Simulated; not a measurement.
The nuclear charge of the hassium ion Hs+ is varied continuously with 107 electrons held in [Rn] 5f14 6d5 7s2. Calculated with a radial shooting solver on a logarithmic mesh with Libxc functionals: scalar-relativistic Kohn-Sham, SCAN, spin-unpolarised, spherical densities, finite nucleus; meta-GGA in the generalised Kohn-Sham scheme; Fermi nuclear charge, rms radius 5.97 fm (estimated from 0.836 A^(1/3) + 0.57 fm). By the Hellmann-Feynman theorem dE/dZ = E(electron-nucleus)/Z, the electronic potential at the nucleus (averaged over a nucleus of fixed radius). The scalar-relativistic energy here is not variational (the density holds large components alone), so the two differ by a part that grows with Z.

\begin{tabular}{lrrrrr}
Z & E (hartree) & E(electron-nucleus)/Z (hartree) & HOMO & e(HOMO) (eV) & <r> HOMO (bohr) \\ \hline
107 & -41486.1137 & -1016.66 & 6d & -4.622 & 2.187 \\
107.5 & -42006.1919 & -1025.98 & 6d & -9.278 & 2.052 \\
108 & -42531.1477 & -1035.38 & 6d & -14.468 & 1.947 \\
108.5 & -43061.0270 & -1044.88 & 6d & -20.119 & 1.860 \\
109 & -43595.8786 & -1054.46 & 7s & -26.167 & 2.377 \\
\end{tabular}

The central difference of E at Z = 108 is -1054.835 hartree, to compare with the third column; the second derivative is -19.7 hartree.

Time and hardware: 5 timed runs behind this took 0.12 to 0.13 s of wall time each (median 0.13 s), on one thread (processor not recorded).
